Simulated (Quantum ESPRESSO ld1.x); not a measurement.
Results of a calculation; reference values are marked as such.
Species: the neptunium ion Np42+. Configuration: [Kr] 4d10 4f5.

Code: ld1.x of Quantum ESPRESSO 7.5. Model: Dirac Kohn-Sham, LDA (Slater exchange, Perdew-Zunger correlation), spin-unpolarised, spherical densities, point nucleus; open shells are shared between the two j in proportion to 2j + 1.

Energy parts (eV):
| part | energy |
|---|---|
| total | -756643 |
| kinetic | 940086 |
| electron-nucleus | -1871790 |
| Hartree | 185996 |
| exchange-correlation | -10935 |

Orbitals (lengths in bohr, moments of r in powers of bohr; r(max) is where P^2 peaks):
orbital     occ.  eigenvalue (eV)  r(max)  <1/r>       <r^4>  small-component weight
1s1/2          2          -120596  0.0079  125.4   1.847e-07                1.31e-01
2s1/2          2         -24025.7   0.048  31.77  0.00002492                3.09e-02
2p1/2          2         -23237.9   0.035  31.65  0.00001422                3.10e-02
2p3/2          4         -19198.3   0.043  23.07  0.00002733                2.61e-02
3s1/2          2         -7357.29   0.135  11.59   0.0008691                1.07e-02
3p1/2          2         -7002.62   0.124  11.47   0.0007346                1.07e-02
3p3/2          4         -6059.75   0.142  9.213    0.001170                9.23e-03
3d3/2          4         -5505.32   0.109  9.106   0.0007341                9.10e-03
3d5/2          6         -5314.77   0.114  8.656   0.0008375                8.75e-03
4s1/2          2         -3020.32   0.293  5.216     0.01487                4.29e-03
4p1/2          2         -2860.76   0.288  5.118     0.01468                4.20e-03
4p3/2          4         -2581.78   0.320  4.344     0.02132                3.70e-03
4d3/2          4         -2332.10   0.305  4.207     0.02012                3.53e-03
4d5/2          6         -2277.61   0.312  4.052     0.02215                3.41e-03
4f5/2    2.14286         -1965.70   0.256  3.855     0.01704                3.11e-03
4f7/2    2.85714         -1949.65   0.260  3.799     0.01776                3.06e-03

The highest occupied level is 4f7/2 at -1949.7 eV. For comparison, the ionisation energy in NIST's Atomic Spectra Database is 1990 eV (theoretical). In exact Kohn-Sham theory the highest level is minus the ionisation energy; the functional's error, spin-orbit coupling or QED terms that a run lacks, the filling of open shells and the uncertainty of a tabulated value can all part the two. The density falls to 0.001 e/bohr^3 at r = 0.96 bohr.

Beside tabulated values, note that spin-unpolarised runs miss the spin-polarisation part of the exchange energy of open shells.

Run time: the calculation behind this took 1.4 s of wall time on one thread (processor not recorded).
